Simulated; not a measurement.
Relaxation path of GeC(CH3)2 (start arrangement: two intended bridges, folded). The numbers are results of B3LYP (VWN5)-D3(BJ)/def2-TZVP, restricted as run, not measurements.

```xyz
10

Ge    -0.6018    -0.7888    -1.1760
C     -0.6018    -0.7888     1.1760
C      1.1583    -0.7888     0.0000
H      1.5222    -0.7888     1.0275
H      1.5222    -1.6786    -0.5137
H      1.5222     0.1010    -0.5137
C     -1.0594     0.9185     0.0000
H     -1.1540     1.2714    -1.0275
H     -2.0171     1.0401     0.5137
H     -0.2908     1.5028     0.5137
```
Charge 0, spin multiplicity 1.

Energy above the end point at the optimiser's evaluations (trial steps that it rejected included):

```
evaluation  kcal/mol
----------  --------
1             128.09
3              80.87
4              69.16
6              47.15
8              14.69
9               7.30
11              3.23
12              2.12
14              0.26
16              0.07
17              0.07
19              0.00
```

Distances along the way (Å):

| evaluation | Ge1–C3 | Ge1–C7 | Ge1–C2 | C2–C3 |
|---|---|---|---|---|
| 1 | 2.12 | 2.12 | 2.35 | 2.12 |
| 4 | 2.24 | 2.33 | 1.85 | 1.92 |
| 8 | 2.57 | 3.02 | 1.84 | 1.52 |
| 11 | 2.80 | 3.02 | 1.82 | 1.51 |
| 15 | 2.93 | 2.90 | 1.82 | 1.49 |
| 19 | 2.92 | 2.92 | 1.82 | 1.50 |

Outcome: the atoms rearrange to a network that is three-dimensional, 9 bonds (1 C with 3 neighbours, 2 C with 4 neighbours, 1 Ge with 1 neighbour), SMILES C[C](C)=[Ge]; minimum (C2v). The multiplicity was held at 1; other spin states were not compared, and one may lie lower.
